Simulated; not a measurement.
Consider the isomerisation: `B1COCS1` → `C=CSBO`.

Calculated with an electronic-structure code (gas phase, PBE0-D4/def2-TZVP geometries, no zero-point term in ΔE). CCSD(T)/CBS is the MP2 limit (def2-TZVPP, def2-QZVPP) plus CCSD(T) − MP2 in def2-TZVPP, frozen cores. Functionals use def2-TZVPP. Each species was taken in one conformer, which may not be the lowest.

`B1COCS1`:

Z-matrix (Å, degrees):
```
C
O 1 1.424
B 1 1.574 2 108.2
H 1 1.093 2 107.3 3 123.8
H 1 1.105 2 110.9 3 -120.2
C 2 1.382 1 111.4 3 34.4
S 3 1.758 1 109.0 2 -15.8
H 3 1.189 1 127.5 2 165.3
H 6 1.090 2 109.1 1 -157.1
H 6 1.098 2 112.7 1 80.5
```

`C=CSBO`:

Z-matrix (Å, degrees):
```
C
C 1 1.327
H 1 1.084 2 118.9
H 1 1.080 2 122.9 3 -180.0
S 2 1.758 1 130.3 3 -180.0
H 2 1.086 1 120.0 3 -0.0
B 5 1.795 2 110.4 1 -0.1
O 7 1.355 5 124.6 2 0.0
H 7 1.199 5 113.4 2 -180.0
H 8 0.960 7 112.4 5 -180.0
```

CCSD(T)/CBS gives -1.15 eV.

(1) Another level gave -1.19 eV. Which?
A. PBE-D4/def2-TZVPP
B. CCSD/def2-TZVPP
C. HF/def2-TZVPP
D. B2PLYP/def2-TZVPP

Largest T1 diagnostic among the species: 0.015.

Results:

(1) D. B2PLYP -1.19, PBE-D4 -1.01, HF/def2-TZVPP -1.24, CCSD/def2-TZVPP -1.13 eV.

From PBE to PBE0 (25 % exact exchange), in def2-TZVPP and without D4, ΔE moves by +0.06 eV. In def2-TZVPP, CCSD(T) changes the Hartree–Fock value by +0.11 eV (the triples alone add +0.00 eV) and MP2 changes it by +0.10 eV.

CCSD(T)/CBS has its own doubt, a few kJ/mol and more with outer-core shells, so smaller differences from it don't rank the levels.

Wall-clock times of runs on species here (10 atoms): PBE-D4/def2-TZVPP single point (2 runs), 2.4 to 2.5 s each; PBE0-D4/def2-TZVPP single point (2 runs), 2.6 to 2.8 s each; MP2/def2-QZVPP single point (2 runs), 16 to 20 s each; PBE0-D4/def2-TZVP relaxation (2 runs), 24 s each; CCSD(T)/def2-TZVPP single point (2 runs), 83 s to 1.9 min each. They ran on 4 threads of Arm Neoverse V1 or Arm Neoverse V2. The hosts were shared, so the times are rough. The program was a development build.
